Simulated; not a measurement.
Md VIII, configuration [Rn] 5f8. All-electron calculation, scalar-relativistic Kohn-Sham, PBEsol, spin-unpolarised, spherical densities, finite nucleus; Fermi nuclear charge, rms radius 5.89 fm (estimated from 0.836 A^(1/3) + 0.57 fm). Program: a radial shooting solver on a logarithmic mesh with Libxc functionals.

Normalised radial functions P(r) = r R(r), r in bohr:

```
   r/bohr * 4f, o 5s, + 6p (the largest magnitude, 1.93, reaches the edge; | marks zero, & curves that meet)
 0.001441                             &   o
 0.001937                             &   o
 0.002626                             &   o
 0.003558                             &    o
 0.004823                             *+   o
 0.006536                             *+  o
 0.008858                             *+ o
  0.01201                             *o+
  0.01627                           o * +
  0.02187                        o    *  +
  0.02965                      o      *  +
  0.04018                       o     |*+
  0.05445                             & *
   0.0738                          +  |    * o
      0.1                         +   |         &
   0.1356                            +| o              *
   0.1837                  o          |   +                   *
    0.247                 o           |    +                     *
   0.3347                             +  o                   *
   0.4537                      +      |              *    o
   0.6148                       +     |     *              o
   0.8333                             | *  +     o
    1.129                             *  o          +
     1.53                             &            +
    2.074                             &      +
    2.789                             & +
    3.779                             &
    5.122                             &
    6.942                             &
```

4f: eigenvalue -708.71 eV, 0 radial nodes, <r> = 0.299 bohr, 90 % of the charge inside 0.459 bohr. 5s: eigenvalue -568.00 eV, 4 radial nodes at r = 0.0129, 0.0544, 0.142, 0.319 bohr, <r> = 0.554 bohr, 90 % of the charge inside 0.780 bohr. 6p: eigenvalue -117.78 eV, 4 radial nodes at r = 0.0524, 0.148, 0.336, 0.736 bohr, <r> = 1.37 bohr, 90 % of the charge inside 1.93 bohr.

Timing: the run behind this took 0.17 s on one thread (processor not recorded).
